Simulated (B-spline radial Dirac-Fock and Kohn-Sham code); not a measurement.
These are calculated numbers from a radial atomic solver; the model is a relativistic independent-particle model: LDA orbitals of the hole state, radiative multipoles to third order, Auger rates from the Coulomb interaction with a continuum orbital, Dirac-Fock energies. Free neutral atoms.

Q: Order these holes by fluorescence yield, smallest first.
A. Cd M5 (3d5/2)
B. Sg L2 (2p1/2)
C. Tc M4 (3d3/2)
D. Lu M4 (3d3/2)
E. Cs L3 (2p3/2)

A: A (0.000230), C (0.000296), D (0.0103), E (0.0989), B (0.602).
